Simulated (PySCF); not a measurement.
C₆H₁₃N₂ (SMILES CC(=[N])NC(C)(C)C), doublet, at a GFN2-xTB geometry; PySCF with PBE/STO-3G.

The PySCF input:
```python
from pyscf import gto, scf, dft

mol = gto.M(
    atom='''
C     2.74228400   -0.34274809    0.39469319
C     1.42094288    0.23889713   -0.09145925
N     1.38617330    1.37608805   -0.59202914
N     0.36891448   -0.63959916    0.04165375
C    -1.01527773   -0.18061702    0.00783513
C    -1.18264190    0.73816007   -1.19637824
C    -1.35058931    0.57847436    1.29951791
C    -1.90455810   -1.41992406   -0.12405630
H     2.69489381   -0.49942027    1.47126729
H     3.55140223    0.34454793    0.16733843
H     2.91918510   -1.29278391   -0.10538519
H     0.53398216   -1.42442836    0.65574547
H    -2.11792224    1.28705894   -1.15101109
H    -0.33568887    1.44948106   -1.17643746
H    -1.12621123    0.17753153   -2.12563161
H    -2.39013501    0.89463855    1.29794974
H    -0.71721908    1.45918993    1.37953714
H    -1.18269689   -0.05333864    2.17055945
H    -1.61676228   -1.99714300   -0.99938795
H    -2.94349323   -1.12052661   -0.22936580
H    -1.81590816   -2.05368365    0.75653466
''',
    basis='sto-3g',
    spin=1,
    verbose=4,
)

mf = dft.UKS(mol)
mf.xc = 'pbe'
mf.grids.atom_grid = (99, 590)
mf.grids.prune = None
mf.kernel()
```

What the program printed (banner, timings and long lists left out):

```
PySCF version 2.14.0

[INPUT] verbose = 4
[INPUT] num. atoms = 21
[INPUT] num. electrons = 63
[INPUT] charge = 0
[INPUT] spin (= nelec alpha-beta = 2S) = 1
[INPUT] symmetry False subgroup None
[INPUT] Mole.unit = angstrom
[INPUT] Symbol           X                Y                Z      unit          X                Y                Z       unit  Magmom
[INPUT]  1 C      2.742284000000  -0.342748090000   0.394693190000 AA    5.182165715777  -0.647700019818   0.745862032331 Bohr   0.0
[INPUT]  2 C      1.420942880000   0.238897130000  -0.091459250000 AA    2.685192881851   0.451450147645  -0.172832934058 Bohr   0.0
[INPUT]  3 N      1.386173300000   1.376088050000  -0.592029140000 AA    2.619487898185   2.600429537787  -1.118772932362 Bohr   0.0
[INPUT]  4 N      0.368914480000  -0.639599160000   0.041653750000 AA    0.697147330586  -1.208667241902   0.078714179561 Bohr   0.0
[INPUT]  5 C     -1.015277730000  -0.180617020000   0.007835130000 AA   -1.918596850070  -0.341316701235   0.014806249850 Bohr   0.0
[INPUT]  6 C     -1.182641900000   0.738160070000  -1.196378240000 AA   -2.234869294435   1.394920368390  -2.260827214989 Bohr   0.0
[INPUT]  7 C     -1.350589310000   0.578474360000   1.299517910000 AA   -2.552243902665   1.093158110483   2.455732943867 Bohr   0.0
[INPUT]  8 C     -1.904558100000  -1.419924060000  -0.124056300000 AA   -3.599093197322  -2.683267591080  -0.234432431027 Bohr   0.0
[INPUT]  9 H      2.694893810000  -0.499420270000   1.471267290000 AA    5.092611235686  -0.943767531356   2.780292234131 Bohr   0.0
[INPUT] 10 H      3.551402230000   0.344547930000   0.167338430000 AA    6.711177572870   0.651101224486   0.316223802815 Bohr   0.0
[INPUT] 11 H      2.919185100000  -1.292783910000  -0.105385190000 AA    5.516460345911  -2.443007528144  -0.199149146685 Bohr   0.0
[INPUT] 12 H      0.533982160000  -1.424428360000   0.655745470000 AA    1.009080037804  -2.691779484463   1.239179345724 Bohr   0.0
[INPUT] 13 H     -2.117922240000   1.287058940000  -1.151011090000 AA   -4.002292986725   2.432188902773  -2.175095726437 Bohr   0.0
[INPUT] 14 H     -0.335688870000   1.449481060000  -1.176437460000 AA   -0.634360027365   2.739122226144  -2.223144602079 Bohr   0.0
[INPUT] 15 H     -1.126211230000   0.177531530000  -2.125631610000 AA   -2.128230783110   0.335485970175  -4.016861584618 Bohr   0.0
[INPUT] 16 H     -2.390135010000   0.894638550000   1.297949740000 AA   -4.516700569635   1.690621839978   2.452769532050 Bohr   0.0
[INPUT] 17 H     -0.717219080000   1.459189930000   1.379537140000 AA   -1.355347632513   2.757469331423   2.606947373266 Bohr   0.0
[INPUT] 18 H     -1.182696890000  -0.053338640000   2.170559450000 AA   -2.234973210475  -0.100795421457   4.101762897587 Bohr   0.0
[INPUT] 19 H     -1.616762280000  -1.997143000000  -0.999387950000 AA   -3.055237917727  -3.774053301592  -1.888569517691 Bohr   0.0
[INPUT] 20 H     -2.943493230000  -1.120526610000  -0.229365800000 AA   -5.562396054211  -2.117488408187  -0.433438544342 Bohr   0.0
[INPUT] 21 H     -1.815908160000  -2.053683650000   0.756534660000 AA   -3.431569089763  -3.880899644997   1.429643311141 Bohr   0.0

nuclear repulsion = 398.289222895217
number of shells = 37
number of NR pGTOs = 159
number of NR cGTOs = 53
basis = sto-3g
ecp = {}

******** <class 'pyscf.dft.uks.UKS'> ********
method = UKS
initial guess = minao
damping factor = 0
level_shift factor = 0
DIIS = <class 'pyscf.scf.diis.CDIIS'>
diis_start_cycle = 1
diis_space = 8
diis_damp = 0
SCF conv_tol = 1e-09
SCF conv_tol_grad = None
SCF max_cycles = 50
direct_scf = True
direct_scf_tol = 1e-13
number electrons alpha = 32  beta = 31
XC library pyscf.dft.libxc version 7.1.2
    S. Lehtola, C. Steigemann, M. J. T. Oliveira, and M. A. L. Marques,  SoftwareX 7, 1–5 (2018)
XC functionals = pbe
    J. P. Perdew, K. Burke, and M. Ernzerhof,  Phys. Rev. Lett. 77, 3865 (1996)
    J. P. Perdew, K. Burke, and M. Ernzerhof,  Phys. Rev. Lett. 78, 1396 (1997)
    J. P. Perdew, K. Burke, and M. Ernzerhof,  Phys. Rev. Lett. 77, 3865 (1996)
    J. P. Perdew, K. Burke, and M. Ernzerhof,  Phys. Rev. Lett. 78, 1396 (1997)
radial grids:
    Treutler-Ahlrichs [JCP 102, 346 (1995); DOI:10.1063/1.469408] (M4) radial grids

becke partition: Becke, JCP 88, 2547 (1988); DOI:10.1063/1.454033
pruning grids: None
grids dens level: 3
symmetrized grids: False
atomic radii adjust function: <function treutler_atomic_radii_adjust>
User specified grid scheme (99, 590)
small_rho_cutoff = 0
Set gradient conv threshold to 3.16228e-05
tot grids = 1226616
init E= -341.88804114147

cycle= 1 E= -341.079662378236  delta_E= 0.808  |g|= 0.37  |ddm|= 4.07
cycle= 2 E= -340.823918580538  delta_E= 0.256  |g|= 0.728  |ddm|= 1.43
cycle= 3 E= -341.146682238697  delta_E= -0.323  |g|= 0.21  |ddm|= 1.16
cycle= 4 E= -341.173015605732  delta_E= -0.0263  |g|= 0.0365  |ddm|= 0.325
cycle= 5 E= -341.173874427764  delta_E= -0.000859  |g|= 0.014  |ddm|= 0.0797
cycle= 6 E= -341.174015525865  delta_E= -0.000141  |g|= 0.00332  |ddm|= 0.0243
cycle= 7 E= -341.174024168622  delta_E= -8.64e-06  |g|= 0.000986  |ddm|= 0.00656
cycle= 8 E= -341.174025787126  delta_E= -1.62e-06  |g|= 0.00027  |ddm|= 0.00371
cycle= 9 E= -341.174025901461  delta_E= -1.14e-07  |g|= 0.000118  |ddm|= 0.0011
cycle= 10 E= -341.174025911582  delta_E= -1.01e-08  |g|= 2.63e-05  |ddm|= 0.000232
cycle= 11 E= -341.174025912241  delta_E= -6.59e-10  |g|= 1.04e-05  |ddm|= 6.89e-05
Extra cycle  E= -341.174025912005  delta_E= 2.36e-10  |g|= 2.28e-05  |ddm|= 4.28e-05
converged SCF energy = -341.174025912005  <S^2> = 0.7555042  2S+1 = 2.0054966
```
